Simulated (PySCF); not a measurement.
C5H15OSi2, charge +1, singlet, at a GFN2-xTB geometry (a state made from the parent by changing its charge), with bond 13-3 at 1.6 times its length; CAMB3LYP/STO-3G in PySCF.

Input for PySCF:
```python
from pyscf import gto, scf, dft

mol = gto.Mole()
mol.atom = '''
    C     2.459563    1.924995    0.027060
    Si    1.752263    0.189164    0.149212
    C     2.771576   -1.363566    0.428247
    O     0.212559    0.029389    0.014130
    Si   -1.532947   -0.166308   -0.132547
    C    -1.878905    0.616340   -1.822671
    C    -1.751241   -2.046228   -0.043019
    C    -2.163668    0.803264    1.367604
    H     1.778177    2.596102   -0.496236
    H     3.413153    1.935126   -0.498351
    H     2.639068    2.347914    1.014946
    H     3.377455   -1.601641   -0.445143
    H     1.755160   -2.742154    0.758785
    H     3.460194   -1.245296    1.263583
    H    -1.323134    0.125475   -2.617537
    H    -1.620548    1.671937   -1.842892
    H    -2.932573    0.538919   -2.072135
    H    -1.398556   -2.451220    0.902252
    H    -2.798817   -2.315804   -0.135756
    H    -1.216893   -2.555123   -0.841434
    H    -3.247230    0.764924    1.420562
    H    -1.781338    0.398358    2.301114
    H    -1.880108    1.851586    1.322513
'''
mol.basis = 'sto-3g'
mol.charge = 1
mol.spin = 0
mol.verbose = 4
mol.build()

mf = dft.RKS(mol)
mf.xc = 'camb3lyp'
mf.init_guess = '1e'
mf.kernel()
mf.analyze()
```

The log (banner, timings and long lists left out):

```
PySCF version 2.14.0

[INPUT] verbose = 4
[INPUT] num. atoms = 23
[INPUT] num. electrons = 80
[INPUT] charge = 1
[INPUT] spin (= nelec alpha-beta = 2S) = 0
[INPUT] symmetry False subgroup None
[INPUT] Mole.unit = angstrom
[INPUT] Symbol           X                Y                Z      unit          X                Y                Z       unit  Magmom
[...]
nuclear repulsion = 547.813957465351
number of shells = 43
number of NR pGTOs = 189
number of NR cGTOs = 63
basis = sto-3g
ecp = {}

******** <class 'pyscf.dft.rks.RKS'> ********
method = RKS
initial guess = 1e
damping factor = 0
level_shift factor = 0
DIIS = <class 'pyscf.scf.diis.CDIIS'>
diis_start_cycle = 1
diis_space = 8
diis_damp = 0
SCF conv_tol = 1e-09
SCF conv_tol_grad = None
SCF max_cycles = 50
direct_scf = True
direct_scf_tol = 1e-13
XC library pyscf.dft.libxc version 7.1.2
    S. Lehtola, C. Steigemann, M. J. T. Oliveira, and M. A. L. Marques,  SoftwareX 7, 1–5 (2018)
XC functionals = camb3lyp
    T. Yanai, D. P. Tew, and N. C. Handy,  Chem. Phys. Lett. 393, 51 (2004)
radial grids:
    Treutler-Ahlrichs [JCP 102, 346 (1995); DOI:10.1063/1.469408] (M4) radial grids

becke partition: Becke, JCP 88, 2547 (1988); DOI:10.1063/1.454033
pruning grids: <function nwchem_prune>
grids dens level: 3
symmetrized grids: False
atomic radii adjust function: <function treutler_atomic_radii_adjust>
small_rho_cutoff = 0
Set gradient conv threshold to 3.16228e-05
Initial guess from hcore.
[...]
tot grids = 270152
init E= -809.242146346308
[...]
cycle= 1 E= -786.767362095631  delta_E= 22.5  |g|= 4.95  |ddm|=   22
[...]
cycle= 2 E= -784.007170606559  delta_E= 2.76  |g|=  3.7  |ddm|= 23.2
[...]
cycle= 3 E= -762.076440967167  delta_E= 21.9  |g|= 2.88  |ddm|= 23.2
[...]
cycle= 4 E= -822.21712390348  delta_E= -60.1  |g|= 4.65  |ddm|= 21.4
[...]
cycle= 5 E= -829.001974413694  delta_E= -6.78  |g|= 4.72  |ddm|= 4.97
[...]
cycle= 6 E= -830.391455247353  delta_E= -1.39  |g|= 4.19  |ddm|=  2.4
[...]
cycle= 7 E= -834.248274798689  delta_E= -3.86  |g|= 3.88  |ddm|= 5.04
[...]
cycle= 8 E= -838.884422110331  delta_E= -4.64  |g|= 2.73  |ddm|= 4.03
[...]
cycle= 9 E= -838.775998116207  delta_E= 0.108  |g|= 2.73  |ddm|= 0.702
[...]
cycle= 10 E= -761.293905579775  delta_E= 77.5  |g|= 6.24  |ddm|= 19.1
[...]
cycle= 11 E= -759.197752620955  delta_E=  2.1  |g|= 5.98  |ddm|= 3.63
[...]
cycle= 12 E= -762.655189188327  delta_E= -3.46  |g|= 3.62  |ddm|= 27.5
[...]
cycle= 13 E= -808.832258409653  delta_E= -46.2  |g|= 5.41  |ddm|= 22.6
[...]
cycle= 14 E= -807.716606160806  delta_E= 1.12  |g|=  5.1  |ddm|= 1.12
[...]
cycle= 15 E= -807.736891261292  delta_E= -0.0203  |g|= 5.11  |ddm|= 0.0937
[...]
cycle= 16 E= -808.275197503097  delta_E= -0.538  |g|= 5.28  |ddm|= 1.04
[...]
cycle= 17 E= -808.784072583019  delta_E= -0.509  |g|=  5.4  |ddm|= 1.52
[...]
cycle= 18 E= -806.371203764302  delta_E= 2.41  |g|= 4.47  |ddm|= 3.46
[...]
cycle= 19 E= -801.773103685484  delta_E=  4.6  |g|=  5.6  |ddm|= 9.15
[...]
cycle= 20 E= -758.441369484744  delta_E= 43.3  |g|=  5.3  |ddm|= 12.9
[...]
cycle= 21 E= -759.772694141897  delta_E= -1.33  |g|= 3.18  |ddm|= 27.7
[...]
cycle= 22 E= -797.092438511243  delta_E= -37.3  |g|=  7.2  |ddm|= 24.4
[...]
cycle= 23 E= -788.87473941765  delta_E= 8.22  |g|= 6.36  |ddm|=  4.3
[...]
cycle= 24 E= -788.883714412531  delta_E= -0.00897  |g|= 6.28  |ddm|= 0.493
[...]
cycle= 25 E= -788.892072090291  delta_E= -0.00836  |g|= 6.29  |ddm|= 0.0584
[...]
cycle= 26 E= -785.1764384291  delta_E= 3.72  |g|= 7.02  |ddm|= 2.23
[...]
cycle= 27 E= -758.360067687603  delta_E= 26.8  |g|= 5.94  |ddm|= 10.2
[...]
cycle= 28 E= -758.686746536842  delta_E= -0.327  |g|= 6.12  |ddm|= 0.186
[...]
cycle= 29 E= -775.115163037328  delta_E= -16.4  |g|= 5.55  |ddm|= 9.05
[...]
cycle= 30 E= -759.538295569245  delta_E= 15.6  |g|= 3.19  |ddm|= 25.8
[...]
cycle= 31 E= -769.907298031056  delta_E= -10.4  |g|= 7.03  |ddm|= 26.3
[...]
cycle= 32 E= -765.657089050795  delta_E= 4.25  |g|= 7.98  |ddm|= 3.68
[...]
cycle= 33 E= -770.339160920465  delta_E= -4.68  |g|= 6.55  |ddm|= 4.47
[...]
cycle= 34 E= -763.43823106563  delta_E=  6.9  |g|= 7.66  |ddm|= 5.98
[...]
cycle= 35 E= -768.645406810567  delta_E= -5.21  |g|= 5.44  |ddm|= 6.36
[...]
cycle= 36 E= -756.767465814435  delta_E= 11.9  |g|= 4.96  |ddm|=  6.4
[...]
cycle= 37 E= -776.226345505868  delta_E= -19.5  |g|= 4.29  |ddm|= 10.2
[...]
cycle= 38 E= -776.605586073397  delta_E= -0.379  |g|= 5.06  |ddm|= 12.7
[...]
cycle= 39 E= -759.588714574262  delta_E=   17  |g|= 3.26  |ddm|= 25.7
[...]
cycle= 40 E= -777.246867550562  delta_E= -17.7  |g|= 4.43  |ddm|= 25.5
[...]
cycle= 41 E= -777.230109655558  delta_E= 0.0168  |g|= 4.43  |ddm|=  5.7
[...]
cycle= 42 E= -777.129868875153  delta_E=  0.1  |g|= 4.56  |ddm|= 3.86
[...]
cycle= 43 E= -764.143804335837  delta_E=   13  |g|= 7.74  |ddm|= 9.84
[...]
cycle= 44 E= -779.097217563824  delta_E=  -15  |g|= 4.81  |ddm|= 11.1
[...]
cycle= 45 E= -757.807913003527  delta_E= 21.3  |g|= 5.05  |ddm|= 11.4
[...]
cycle= 46 E= -776.753638973714  delta_E= -18.9  |g|= 4.34  |ddm|= 10.2
[...]
cycle= 47 E= -777.361978738021  delta_E= -0.608  |g|= 4.36  |ddm|= 5.46
[...]
cycle= 48 E= -759.535800821195  delta_E= 17.8  |g|= 3.25  |ddm|= 25.4
[...]
cycle= 49 E= -777.30763473941  delta_E= -17.8  |g|= 4.35  |ddm|= 25.5
[...]
cycle= 50 E= -777.905928927919  delta_E= -0.598  |g|= 4.34  |ddm|= 3.69
SCF not converged.
SCF energy = -777.905928927919
**** SCF Summaries ****
Total Energy =                        -777.905928927919490
Nuclear Repulsion Energy =             547.813957465351336
One-electron Energy =                -2258.556106397029907
Two-electron Energy =                  932.836220003758967
Two-electron Coulomb Energy =         1019.434961912570998
DFT Exchange-Correlation Energy =      -86.598741908812059
HOMO-LUMO gap [eV] =                     0.427783756316891
**** MO energy ****
[...]
 ** Mulliken pop on meta-lowdin orthogonal AOs  **
 ** Mulliken pop  **
 ** Mulliken atomic charges  **
charge of    0C =      3.99754
charge of    1Si =      3.60256
charge of    2C =      3.99763
charge of    3O =     -0.65489
charge of    4Si =     -3.27398
charge of    5C =     -3.71780
charge of    6C =     -1.80078
charge of    7C =     -3.41531
charge of    8H =      0.99909
charge of    9H =      0.99982
charge of   10H =      0.99974
charge of   11H =      0.99979
charge of   12H =      0.99951
charge of   13H =      0.99982
charge of   14H =     -0.76910
charge of   15H =     -0.77891
charge of   16H =     -0.96750
charge of   17H =      0.26506
charge of   18H =      0.19761
charge of   19H =      0.26398
charge of   20H =     -0.89607
charge of   21H =     -0.44464
charge of   22H =     -0.60318

WARN: System has nonzero charge 1; the dipole moment is origin-dependent.
Location of origin: [0. 0. 0.]

Dipole moment(X, Y, Z, Debye): 363.63657, -11.93561, 44.00467
```

Convergence was not reached.
